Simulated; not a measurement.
The numbers below are computed, except where a source is named.
Question: Np19+, configuration [Xe] 4f14 5d6. Level of theory: non-relativistic Kohn-Sham, LDA (Slater exchange, Perdew-Wang correlation), spin-unpolarised, spherical densities, point nucleus; relativity is left out, which matters for an element this heavy (a radial shooting solver on a logarithmic mesh with Libxc functionals). Some entries of the table are withheld. Estimate them.

orbital,occ.,eigenvalue (eV),r(max) (bohr)
1s,2,-103073.9,0.01080
2s,2,-18243.02,0.05842
2p,6,(1),(2)
3s,2,-4903.520,0.1578
3p,6,-4623.676,0.1478
3d,10,-4099.513,0.1150
4s,2,-1525.705,0.3433
4p,6,-1395.979,0.3397
4d,10,-1153.686,0.3267
4f,14,-817.8070,0.2758
5s,2,-608.6100,0.6916
5p,6,-555.5697,0.7084
5d,6,-460.6127,0.7459

Answer: 
(1) 2p eigenvalue (eV): -17673.57
(2) 2p r(max) (bohr): 0.04519

Timing: the run behind this needed 0.12 s (wall time) on one thread (processor not recorded).
